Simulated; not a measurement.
Compare A (`C=C(C)C(C)(C)C`) with its isomer B (`C1CCCCCC1`).

Gas-phase electronic energies from the program, PBE0-D4/def2-TZVP geometries. CBS: MP2 limit from def2 TZ/QZ plus the TZ coupled-cluster correction, frozen cores. Functionals use def2-TZVPP. B3LYP here is the variant with VWN-RPA as its local correlation; programs differ in this.

(1) Which is lower in electronic energy at CCSD(T)/CBS, and by how much? (Best estimate.)

(2) Give E(B) − E(A) in kJ/mol with HF/def2-TZVPP, ωB97M-V, PBE-D4, CCSD(T)/def2-TZVPP, B3LYP-D4, PBE0-D4, r2SCAN-D4. (Best estimate.)

Largest T1 diagnostic: 0.009.

## Answers

(1) The calculation gave: B, by 43.3 kJ/mol.

(2) Computed: HF/def2-TZVPP -46.7, ωB97M-V -48.5, PBE-D4 -50.0, CCSD(T)/def2-TZVPP -42.9, B3LYP-D4 -39.6, PBE0-D4 -61.4, r2SCAN-D4 -46.4. None reverses the order clearly.

Leaving LDA and LC-ωPBE aside and taking each functional with its dispersion term where it has one, the values, not all of them listed here, spread over 34.3 kJ/mol, from PBE-QIDH to BLYP-D4. LDA lies −16.9 kJ/mol from PBE without D4. From PBE to PBE0 (25 % exact exchange), in def2-TZVPP and without D4, E(B) − E(A) moves by −11.4 kJ/mol.

Wall-clock times of runs on species here (21 atoms): BLYP-D4/def2-TZVPP single point (2 runs), 2.5 to 3 s each; CCSD(T)/def2-TZVPP single point (2 runs), 14 to 24 s each. They ran on one NVIDIA H100 GPU, with 2 threads of AMD EPYC 7R13. The hosts and some GPUs were shared with other jobs. The program was a development build.
